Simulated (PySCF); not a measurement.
## Two-dimensional NMR puzzle

Compound of formula C5H8BFO2. Correlations simulated from computed shifts and couplings:

HSQC (one-bond C–H):
```tsv
δH	δC	1J(C,H) (Hz)
6.57	159.2	201
6.25	123.0	162
5.18	123.1	168
5.00	123.1	168
1.47	22.3	121
```

COSY cross peaks (|J| ≥ 2 Hz):
```tsv
δH	δH	abs. J (Hz)	bonds
6.57	6.25	12.4	3
5.18	5.00	2.1	2
```

HMBC (two and three bonds, |J| ≥ 2.5 Hz):
```tsv
δH	δC [abs. J in Hz]
6.57	145.9 [3.6], 123.0 [13.1]
6.25	159.2 [7.6], 123.1 [6.1], 22.3 [5.8]
5.18	123.0 [9.2], 22.3 [10.7]
5.00	123.0 [13.3], 22.3 [7.0]
1.47	145.9 [6.1], 123.1 [7.0], 123.0 [4.5]
```

Carbons without hydrogens: δ 145.9.

[PySCF 2.14.0 with density-fitted response routines: GIAO PBE0/pcSseg-1 shieldings; spin–spin couplings from B3LYP/pcJ-1 (spin–dipole term only in couplings to heteroatoms); geometry from PBE0-D3(BJ)/def2-SVP; non-relativistic; one computed conformer; no solvent model; averaged over atoms made equivalent by symmetry, fast rotation or ring inversion]

Scale: 1H (σ = 31.27 ppm) and 13C (σ = 184.41 ppm) against TMS (reference shieldings calculated alike).

Exchangeable hydrogens are left out of these lists, and C,H couplings along chains are those of one rotamer, so weak HMBC peaks may be missing or extra.

Q: Assemble the structure.

A: `C=C(/C=C/F)CB(O)O`.

Atoms are numbered as in `[CH2:1]=[C:2](/[CH:3]=[CH:4]/[F:5])[CH2:6][B:7]([OH:8])[OH:9]` (H(Xn): hydrogen on atom n). Ha(C1) is cis to C3; Hb(C1) is trans to C3.

1. δC 159.2 is C4, an alkene CH (δH 6.57).
2. δC 145.9 is C2, a fully substituted alkene carbon.
3. δC 123.1 is C1, a terminal =CH2 carbon (δH 5.18, 5.00).
4. δC 123.0 is C3, an alkene CH (δH 6.25).
5. δC 22.3 is C6, an allylic sp3 CH2 bonded to B (δH 1.47).
6. HMBC from δH 6.57 reaches the proton-free carbon C2.
7. HMBC from δH 1.47 reaches the proton-free carbon C2.
8. COSY links 6.57–6.25, 5.18–5.00.

This is the structure that produced the data.

OH/NH shifts are gas-phase values; hydrogen bonding in solution moves them, usually downfield. A carbon bonded to boron is broadened by the quadrupolar boron nucleus and is often missing from a measured spectrum. Common functionals overestimate the size of one-bond C–F couplings by tens of Hz; these are unscaled. Unscaled 3J(H,H) at this level run about 10 % above measured values. Shifts are as computed. Against solution values, carbons near 30 ppm lie about +2 ppm off and those near 130 ppm about +5 ppm. Of 1309 compounds with measured shifts, 239 miss one by over three times the rms of a fit or turn the order of signals round; such compounds aren't used in these exercises.

Wall time of the runs with 17 atoms in the input: PBE0/pcSseg-1 NMR shielding, 28 s; B3LYP/pcJ-1 indirect spin-spin coupling, 1.8 min. They ran on one thread of Arm Neoverse V2. This isn't a like-for-like benchmark. The hosts were shared with other jobs, which can slow a run.
